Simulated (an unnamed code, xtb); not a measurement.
Two structures of C3H9NZn

Structure I is `C[CH](C)[Zn][NH2]`, a singlet and structure II is a singlet given by its coordinates. Both are isolated molecules in the gas phase, relaxed with PBE0-D4/def2-SVP.

I (Å):

```xyz
14

C    -0.9163    0.1146    1.3733
C     0.3250    0.4043    0.5310
C     1.4494   -0.5834    0.8384
N    -0.5244    0.3609   -3.1518
Zn   -0.0936    0.4512   -1.3807
H    -0.6795    0.1200    2.4545
H    -1.7171    0.8554    1.2159
H    -1.3434   -0.8782    1.1510
H     0.6829    1.4183    0.7902
H     1.1697   -1.6197    0.5829
H     2.3773   -0.3526    0.2903
H     1.7023   -0.5828    1.9159
H     0.2196    0.4314   -3.8414
H    -1.3055    0.9143   -3.4949
```

II (Å):

```xyz
14

C    -0.0099    1.0980   -0.2051
C     1.1077    0.6409    0.3736
C     1.6926   -0.7252    0.2196
N    -0.8847    0.3377   -1.0123
Zn   -2.1951   -0.5929    0.6071
H    -3.1494    0.6106    0.9419
H    -0.3657    2.1106    0.0023
H    -1.5683   -2.0353    0.6553
H     1.6454    1.3491    1.0105
H     0.9858   -1.4445   -0.2196
H     2.6068   -0.7073   -0.3989
H     1.9835   -1.1348    1.1994
H    -0.4243   -0.4155   -1.5174
H    -1.4244    0.9087   -1.6565
```

Close contacts (Å): C1–C2 1.34, C1–N4 1.41, C2–C3 1.49, N4–Zn5 2.28, C1–H7 1.09, C2–H9 1.09, C3–H10 1.10, C3–H11 1.10, C3–H12 1.10, N4–H13 1.02, N4–H14 1.02, Zn5–H6 1.57, Zn5–H8 1.57.

Problem. Estimate E(II) − E(I) at the level CCSD(T)/def2-SVP + ΔMP2/def2-TZVPP.

Solution. Calculated at CCSD(T)/def2-SVP + ΔMP2/def2-TZVPP: E(II) − E(I) = +30.2 kcal/mol, so structure I lies lower.

Level by level:

```csv
level,geometry,E(II) − E(I) (kcal/mol),departure from the last row (kcal/mol),"job, with rough time for the two"
GFN2-xTB,GFN2-xTB,−20.5,−50.7,optimisation
HF/STO-3G,GFN2-xTB,+101.0,+70.8,"single point, 3.6 s"
r2SCAN-D4/def2-SVP,GFN2-xTB,+21.1,−9.1,"single point, 5.4 s"
PBE0-D4/def2-SVP,PBE0-D4/def2-SVP,+25.2,−5.0,"optimisation, 77 s"
HF/def2-SVP,PBE0-D4/def2-SVP,+18.9,−11.3,part of the CCSD(T) run
MP2/def2-SVP,PBE0-D4/def2-SVP,+27.7,−2.5,part of the CCSD(T) run
CCSD(T)/def2-SVP,PBE0-D4/def2-SVP,+23.8,−6.4,single point
CCSD(T)/def2-SVP + ΔMP2/def2-TZVPP,PBE0-D4/def2-SVP,+30.2,,"single point, 1.7 min"
```

GFN2-xTB puts the two in the other order. The largest departure from CCSD(T)/def2-SVP + ΔMP2/def2-TZVPP is that of HF/STO-3G, 70.8 kcal/mol. The last row adds to CCSD(T) the change of the MP2 difference between the two basis sets, here +6.4 kcal/mol, a large step that makes the value less sure.

With thermal terms from frequencies at re-optimised GFN2-xTB minima (ideal gas, soft modes damped towards free rotors, one conformer each, 298.15 K, 1 atm): on the last row, ΔE + ΔZPE = +25.6, ΔH = +25.6, ΔG = +25.3 kcal/mol.

The correlated steps freeze 9 core orbitals; the last core shell of Zn is correlated, in a basis made for valence electrons. Codes used: unnamed code, xtb 6.7.1; the last row on 2 threads of Arm Neoverse V2 on a shared host.
